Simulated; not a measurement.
Input (RPA@PBE/cc-pVTZ):

Input:
```yaml
crystal:
  periodic: [false, false, false]
  atoms:
    - {symbol: C, position_ang: [-2.67638851, -0.66815493, -0.33848528]}
    - {symbol: C, position_ang: [-1.46826120, 0.04972244, 0.25989300]}
    - {symbol: C, position_ang: [-0.19620114, -0.06175568, -0.56633806]}
    - {symbol: C, position_ang: [1.04087390, 0.47501431, 0.22864020]}
    - {symbol: C, position_ang: [2.29018034, 0.35586680, -0.69314593]}
    - {symbol: O, position_ang: [1.20106381, -0.12174615, 1.40433802]}
    - {symbol: H, position_ang: [-2.47371594, -1.73753657, -0.45408812]}
    - {symbol: H, position_ang: [-3.56860072, -0.56624322, 0.29036767]}
    - {symbol: H, position_ang: [-2.92587197, -0.27788499, -1.33148924]}
    - {symbol: H, position_ang: [-1.22426598, -0.34978886, 1.24808990]}
    - {symbol: H, position_ang: [-1.70953412, 1.11101196, 0.40397911]}
    - {symbol: H, position_ang: [-0.31539770, 0.46560103, -1.52680895]}
    - {symbol: H, position_ang: [-0.00316860, -1.12111823, -0.78853870]}
    - {symbol: H, position_ang: [0.84927038, 1.60040647, 0.29152175]}
    - {symbol: H, position_ang: [3.15465602, 0.77766502, -0.17304697]}
    - {symbol: H, position_ang: [2.16973216, 0.87226964, -1.65815333]}
    - {symbol: H, position_ang: [2.49716548, -0.70457063, -0.87992087]}
basis:
  gaussian:
    orbitals: cc-pVTZ
hamiltonian:
  xc: pbe
total_charge: -1
magnetization: {spin_polarized: false}
correlation: {method: rpa, electrons: outside_noble_gas}
```

End of the output:

```
WARN dft: RAYON_NUM_THREADS=12 ignored (pool sized by the plan → 12); use --threads N
Functional definition: PBE
integrals: 1.16 GiB planned
1885 factors; integrals over basis functions are off by at most 1.0e-3 eV
0.42 GiB of the device are held for the grids
1.74 GiB of device memory are held for the factors and their scratch space
mean field: 2.73 GiB planned
mean field evaluation 1: about -7390.4126 eV, gradient 7.7e1 eV
mean field evaluation 2: about -7390.3948 eV, gradient 7.7e1 eV
mean field evaluation 4: about -7390.2350 eV, gradient 8.2e1 eV
mean field evaluation 8: about -7404.4005 eV, gradient 6.9e-1 eV
mean field evaluation 16: about -7404.4005 eV, gradient 1.4e-3 eV
mean field evaluation 32: about -7304.0507 eV, gradient 1.4e2 eV
mean field evaluation 64: about -7378.0719 eV, gradient 3.5e1 eV
mean field -7404.40048971 eV, -272.1066991138 hartree, gradient 8.6e-6 eV, S^2 0.000000; 2 other end points of the search recorded, 0 dependent functions left out
6 core orbitals not correlated
reference -7363.05202618 eV, -270.5871711062 hartree; 19, 19 occupied and 309, 309 virtual orbitals, 1885 factors
Total energy: -7414.21845174 eV, -272.4675025636 hartree
```
